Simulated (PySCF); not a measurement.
Ionisation energy of No⁵⁸⁺ by level of theory

No⁵⁸⁺ [Kr] 4d8 [4d3/2^4 4d5/2^4, M_J = 4] → No⁵⁹⁺ [Kr] 4d7 [4d3/2^4 4d5/2^3, M_J = 9/2], as a difference of total energies. Calculation: PySCF 2.14, in an uncontracted even-tempered set (16 s from 9.9 bohr⁻², ratio 2.8; 14 p from 13 bohr⁻², ratio 2.8; 9 d from 13 bohr⁻², ratio 2.8; 3 f from 53 bohr⁻², ratio 3); the two-component X2C-1e Hamiltonian. Correlated levels: [Ar] 3d10 frozen; the 88 highest virtual spinors dropped. "Screened" scales the spin-orbit matrix elements by Boettger's factors to mimic the two-electron term; Breit and QED terms are absent.

| method | ionisation energy (eV) |
| --- | --- |
| GHF (spin-free) | 3828.6 |
| GMP2 (spin-free) | 3829.1 |
| GHF (screened spin-orbit) | 3788.7 |
| GMP2 (screened spin-orbit) | 3789.0 |

Breit and QED terms and the two-electron picture change are absent.

The spin-free rows relax to the high-spin LS determinant and lack the spin-orbit shift.

The labels give the starting determinants; with spin-orbit coupling the two ends relaxed to ⟨J²⟩ = 20.00, ⟨L²⟩ = 13.72, ⟨S²⟩ = 2.05 and ⟨J²⟩ = 24.75, ⟨L²⟩ = 16.91, ⟨S²⟩ = 2.70.

For comparison: 3790 ± 6 eV (theoretical estimate listed by NIST; NIST Atomic Spectra Database, ionization energies).
